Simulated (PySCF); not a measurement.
C2H8AlInO2

C2H8AlInO2 is a small molecule, neutral, singlet. The structure, one conformer, was relaxed in the gas phase by PBE0-D3(BJ)/def2-SVP. No frequency run checks that it is a minimum.

SMILES: [CH3][In]([CH3])[Al]([OH])[OH]

Coordinates in Å:
```
O1     -3.168   -0.435    0.729
Al2    -1.561   -0.615    1.286
O3     -1.214   -1.259    2.833
In4     0.409    0.142   -0.310
C5      1.427   -1.195   -1.699
C6      1.156    2.189   -0.390
H7     -3.986   -0.648    1.182
H8     -1.827   -1.577    3.497
H9      1.343   -0.794   -2.722
H10     2.499   -1.235   -1.448
H11     1.024   -2.217   -1.685
H12     2.249    2.193   -0.250
H13     0.950    2.609   -1.388
H14     0.699    2.843    0.366
```

Shieldings: GIAO PBE0/pcSseg-1, def2-SVP on In; none for In. Shifts are against computed references at the same level: C TMS (σ 184.4 ppm), H TMS (σ 31.27 ppm).

Problem. Give the isotropic shieldings and shifts of the distinct atoms.

Solution. 
| atoms | bonded to | σ (ppm) | δ (ppm) |
| --- | --- | --- | --- |
| O1 | 1 Al + 1 H | 272.6 | - |
| Al2 | 1 In + 2 O | 437.5 | - |
| O3 | 1 Al + 1 H | 272.9 | - |
| C5 | 1 In + 3 H | 181.9 | 2.5 |
| C6 | 1 In + 3 H | 181.8 | 2.6 |
| H7 | 1 O | 29.40 | 1.86 |
| H8 | 1 O | 29.37 | 1.90 |
| H9 H10 H11 | 1 C | 30.92 | 0.35 |
| H12 H13 H14 | 1 C | 30.92 | 0.35 |

Values are those of this one static structure, with the three H of a rotating XH3 group averaged; atoms that internal rotation interchanges would show their mean in an NMR spectrum.

Problem. By B3LYP/def2-SVP (TDDFT singlets, Tamm-Dancoff triplets, ionisation by delta-SCF), where does absorption start, and what does vertical ionisation take?

Solution. The lowest singlet lies at 3.86 eV (f 0.015), the strongest of the first 6 at 5.86 eV (f 0.247), the lowest triplet at 3.33 eV; vertical ionisation takes 8.37 eV.

Shieldings and excitations lack spin-orbit coupling, which matters at and next to atoms heavier than Zn. Atoms past Kr carry effective core potentials. Without diffuse functions high-lying states come out too high.

Wall times with 14 atoms in the input: PBE0/pcSseg-1 In:def2-SVP NMR shielding, 17 s; TDDFT B3LYP/def2-SVP, 53 s. They ran on one thread of Arm Neoverse V2. Each time covers all that its run computed. The hosts were shared, so the times are rough.
